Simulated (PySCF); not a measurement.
Cartesian coordinates in Å; atom numbers follow the order of the lines, from 1:
```xyz
18

In    0.168    0.199   -0.061
C     2.200   -0.129    0.631
C     2.368   -1.411    1.437
H     2.538    0.755    1.194
H     2.819   -0.160   -0.284
H     3.424   -1.595    1.700
H     1.804   -1.381    2.383
H     2.010   -2.293    0.882
C    -0.982    1.994   -0.470
C    -2.342    1.728   -1.102
H    -0.361    2.649   -1.105
H    -1.084    2.524    0.493
H    -2.908    2.661   -1.266
H    -2.251    1.228   -2.079
H    -2.966    1.073   -0.474
C    -0.903   -1.615   -0.407
C    -1.524   -2.649   -0.609
H    -2.067   -3.561   -0.786
```

Geometry: PBE0-D3(BJ)/def2-SVP; GIAO shifts from PySCF, gas phase, scalar relativity only through the core potential, averaged over equivalent atoms.

At KT2/pcSseg-1 (def2-TZVP on In) (207 basis functions, 2.6 min wall time (2.1 min CPU) on 1 thread of an AMD EPYC, shared host):
| atoms | δ (ppm) |
| --- | --- |
| C17 | 97.6 |
| C16 | 90.9 |
| C2/C9 | 18.6 |
| C3/C10 | 14.4 |
| H18 | 2.71 |
| H6/H7/H8/H13/H14/H15 | 1.49 |
| H4/H5/H11/H12 | 1.02 |

δ = σ(ref) − σ, references computed at the same level: TMS for $^{13}$C (σref 183.22), $^{1}$H (σref 31.18).

Problem. What do these become at PBE0/pcSseg-1 (def2-TZVP on In)?

Solution. 
```json
{"atoms": "C17", "δ at PBE0/pcSseg-1 (def2-TZVP on In)": "107.5", "change": "+9.9"}
{"atoms": "C16", "δ at PBE0/pcSseg-1 (def2-TZVP on In)": "99.7", "change": "+8.8"}
{"atoms": "C2/C9", "δ at PBE0/pcSseg-1 (def2-TZVP on In)": "12.8", "change": "-5.8"}
{"atoms": "C3/C10", "δ at PBE0/pcSseg-1 (def2-TZVP on In)": "13.1", "change": "-1.3"}
{"atoms": "H18", "δ at PBE0/pcSseg-1 (def2-TZVP on In)": "2.35", "change": "-0.36"}
{"atoms": "H6/H7/H8/H13/H14/H15", "δ at PBE0/pcSseg-1 (def2-TZVP on In)": "1.42", "change": "-0.07"}
{"atoms": "H4/H5/H11/H12", "δ at PBE0/pcSseg-1 (def2-TZVP on In)": "0.77", "change": "-0.25"}
```

δ = σ(ref) − σ, references computed at the same level: $^{13}$C (σ = 184.41 ppm), $^{1}$H (σ = 31.27 ppm) vs TMS.

The largest change is at C17 (carbon bonded to C, H). Cost: 207 basis functions, 2.5 min wall time (100 s CPU) on 1 thread of an AMD EPYC, shared host. The order of the carbon signals changes between the two levels.

In is described by an effective core potential, so it has no shielding of its own here; spin–orbit effects on the atoms bonded to it, which can be large, are absent, and the values of these neighbours are rough.
